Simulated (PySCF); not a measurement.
Saddle point of CH₄BClO, singlet (CH₄BClO ([CH3][B]([OH])[Cl]) → CH₂BCl ([CH2][B][Cl]) + H₂O (still joined by a long B–O bond); bonds formed: O2–H4; bonds broken: C3–H4; bonds weakened to dative contacts: B1–O2), PBE0-D4/def2-TZVP structure:

```tsv
atom	x (Å)	y (Å)	z (Å)
B1	0.0567	0.4950	0.4394
O2	-0.3626	-0.8844	0.9991
C3	0.3238	0.2658	-0.9623
H4	0.2187	-1.0093	0.0115
Cl5	0.3876	1.7237	1.6325
H6	-1.3116	-1.0690	1.0000
H7	0.9930	0.8731	-1.5598
H8	-0.3056	-0.3949	-1.5605
```

Energies are electronic, without zero-point energy. Barriers and step energies count from the start structure reached by relaxing down the imaginary mode; all methods use the PBE0-D4 structures, on which another method's saddle can fall below an end. Program: PySCF 2.14 with density fitting (its default auxiliary sets; JK sets also for MP2 and CCSD(T)). Basis: def2-TZVPP, with def2-QZVPP for the basis limit. Cores are frozen in the correlated methods. B3LYP uses VWN-RPA correlation. Extrapolation: Hartree–Fock as exp(−7.88 √X), correlation as X^−2.97.

```
   method  barrier (kJ/mol)  step energy (kJ/mol)
    SPW92                 ?                 276.5
   PBE-D4             325.2                 284.0
r2SCAN-D4                 ?                 293.9
  PBE0-D4             346.4                 293.3
 B3LYP-D4             354.3                 293.6
 BHLYP-D4             379.4                 304.5
  wB97M-V             353.2                 292.0
       HF                 ?                 320.8
      MP2             353.0                 293.3
     CCSD             370.6                 297.4
  CCSD(T)             358.8                 292.2
```

Task: Fill in the withheld barriers. (An estimate is asked for; the value comes from the calculation.)

Result: The calculation gives: r2SCAN-D4 344.9; HF 422.2; SPW92 306.1 kJ/mol. Each is the energy of the saddle less that of the start structure, by the same method.

For comparison, the barrier by CCSD(T) at an estimated basis limit (MP2 extrapolated from triple and quadruple zeta, plus CCSD(T) − MP2 in triple zeta) is 356.9 kJ/mol.

T1 diagnostic: at most 0.013.

Labels in which every atom is bracketed show which atoms are joined, not bond orders.

For scale, one of the runs: CCSD(T)/def2-TZVPP, 191 basis functions, launched by `OMP_NUM_THREADS=4 python run.py`. Hardware: 4 CPU threads of an INTEL XEON PLATINUM 8581C, shared host. Wall time 2.8 min; peak host memory 2.2 GiB.

Hardware for the timed runs behind this: 4 threads of Intel Xeon Platinum 8581C. The machines were shared with other jobs.
